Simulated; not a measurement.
Values are calculated unless marked as measured or tabulated.
The roentgenium ion Rg3+, configuration [Rn] 5f13 6d8 7s1 (not the ground configuration).

Level of theory: scalar-relativistic Kohn-Sham, PBEsol, spin-polarised, spherical densities, finite nucleus; open shells are filled with parallel spins first (spin-orbit coupling, left out, can overturn this in heavy ions); Fermi nuclear charge, rms radius 6.05 fm (estimated from 0.836 A^(1/3) + 0.57 fm) (a radial shooting solver on a logarithmic mesh with Libxc functionals).

Energy parts (hartree):
part                        energy
total                  -45766.3190
kinetic                 60077.8555
electron-nucleus      -121379.8174
Hartree                 16194.7545
exchange-correlation     -659.1116

Orbitals (lengths in bohr, moments of r in powers of bohr; <r^-3> diverges for s and p1/2; r(max) is where P^2 peaks):
| orbital | occ. | eigenvalue (hartree) | <r^-3> | r(max) | <r^2> | <r> |
|---|---|---|---|---|---|---|
| 1s up | 1 | -6889.298 | - | 0.005405 | 0.0001453 | 0.009985 |
| 1s down | 1 | -6889.297 | - | 0.005405 | 0.0001453 | 0.009985 |
| 2s up | 1 | -1397.255 | - | 0.03493 | 0.002115 | 0.04191 |
| 2s down | 1 | -1397.251 | - | 0.03493 | 0.002115 | 0.04191 |
| 2p up | 3 | -1057.455 | 111100 | 0.03225 | 0.002181 | 0.04206 |
| 2p down | 3 | -1057.451 | 111100 | 0.03225 | 0.002181 | 0.04206 |
| 3s up | 1 | -374.5228 | - | 0.1010 | 0.01375 | 0.1093 |
| 3s down | 1 | -374.5114 | - | 0.1010 | 0.01375 | 0.1093 |
| 3p up | 3 | -283.7460 | 29120 | 0.1093 | 0.01640 | 0.1187 |
| 3p down | 3 | -283.7335 | 29120 | 0.1093 | 0.01640 | 0.1187 |
| 3d up | 5 | -227.4647 | 2591 | 0.09050 | 0.01400 | 0.1095 |
| 3d down | 5 | -227.4532 | 2591 | 0.09050 | 0.01400 | 0.1095 |
| 4s up | 1 | -107.3508 | - | 0.2239 | 0.06146 | 0.2333 |
| 4s down | 1 | -107.3409 | - | 0.2239 | 0.06146 | 0.2333 |
| 4p up | 3 | -77.96141 | 8419 | 0.2499 | 0.07747 | 0.2612 |
| 4p down | 3 | -77.95264 | 8419 | 0.2499 | 0.07747 | 0.2612 |
| 4d up | 5 | -56.54717 | 705.6 | 0.2527 | 0.08357 | 0.2698 |
| 4d down | 5 | -56.53718 | 705.6 | 0.2527 | 0.08356 | 0.2698 |
| 4f up | 7 | -36.51120 | 165.5 | 0.2130 | 0.07574 | 0.2563 |
| 4f down | 7 | -36.49822 | 165.5 | 0.2130 | 0.07573 | 0.2563 |
| 5s up | 1 | -28.61195 | - | 0.4466 | 0.2376 | 0.4610 |
| 5s down | 1 | -28.57986 | - | 0.4465 | 0.2375 | 0.4609 |
| 5p up | 3 | -18.83902 | 2396 | 0.5106 | 0.3178 | 0.5323 |
| 5p down | 3 | -18.80210 | 2397 | 0.5105 | 0.3177 | 0.5322 |
| 5d up | 5 | -11.06269 | 177.1 | 0.5617 | 0.4084 | 0.6007 |
| 5d down | 5 | -11.02371 | 177.2 | 0.5616 | 0.4082 | 0.6005 |
| 6s up | 1 | -6.15188 | - | 0.8861 | 0.9866 | 0.9414 |
| 6s down | 1 | -6.10675 | - | 0.8857 | 0.9839 | 0.9402 |
| 5f up | 7 | -3.92430 | 30.06 | 0.6228 | 0.6023 | 0.7200 |
| 5f down | 6 | -3.88241 | 30.11 | 0.6226 | 0.6007 | 0.7192 |
| 6p up | 3 | -3.51081 | 485.3 | 1.072 | 1.532 | 1.171 |
| 6p down | 3 | -3.45501 | 489.4 | 1.071 | 1.523 | 1.167 |
| 6d up | 5 | -1.52805 | 22.72 | 1.374 | 2.892 | 1.597 |
| 6d down | 3 | -1.45828 | 23.01 | 1.368 | 2.891 | 1.595 |
| 7s up | 1 | -1.42192 | - | 1.959 | 5.106 | 2.144 |
| 7s down | 0 | -1.35044 | - | 1.963 | 5.216 | 2.165 |

The highest occupied level is 7s up at -38.692 eV. Summed over all electrons, <r^2> = 56.43 bohr^2, which gives a Langevin (diamagnetic) susceptibility term of -44.7 x 10^-6 cm^3/mol. Spin moment in Bohr magnetons: 4.

The calculation behind this took 0.36 s of wall time on one thread (processor not recorded).
